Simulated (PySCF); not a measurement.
C₃H₈Mg. Atoms are numbered in the order given.

```xyz
12

Mg    -0.0438     0.4323     0.5393
C     -1.1096     1.7888     1.7415
H     -1.8117     1.2762     2.4235
H     -1.7080     2.4963     1.1397
H     -0.4372     2.3966     2.3735
C      1.0257    -0.9355    -0.6737
C      0.2540    -1.5340    -1.8635
H      1.3997    -1.7530    -0.0273
H      1.9400    -0.4314    -1.0424
H     -0.0967    -0.7566    -2.5651
H     -0.6431    -2.0907    -1.5398
H      0.8616    -2.2410    -2.4596
```

Geometry: B3LYP-D3(BJ)/def2-SVP. The structure was generated by enumeration; whether it is a known compound was not checked. Other conformers were not sampled.

Computed with PBE/def2-TZVP run with PySCF.

Atomic charges (e):

| atom | Mulliken | IAO | meta-Löwdin | Löwdin |
|---|---|---|---|---|
| Mg1 | 0.67 | 1.28 | 1.18 | 0.56 |
| C2 | -0.76 | -1.05 | -0.92 | -0.65 |
| H3 | 0.14 | 0.14 | 0.11 | 0.12 |
| H4 | 0.14 | 0.14 | 0.11 | 0.12 |
| H5 | 0.14 | 0.14 | 0.11 | 0.12 |
| C6 | -0.55 | -0.84 | -0.74 | -0.54 |
| C7 | -0.36 | -0.42 | -0.34 | -0.37 |
| H8 | 0.12 | 0.12 | 0.10 | 0.13 |
| H9 | 0.12 | 0.12 | 0.10 | 0.13 |
| H10 | 0.11 | 0.13 | 0.10 | 0.12 |
| H11 | 0.11 | 0.13 | 0.10 | 0.12 |
| H12 | 0.11 | 0.13 | 0.10 | 0.11 |
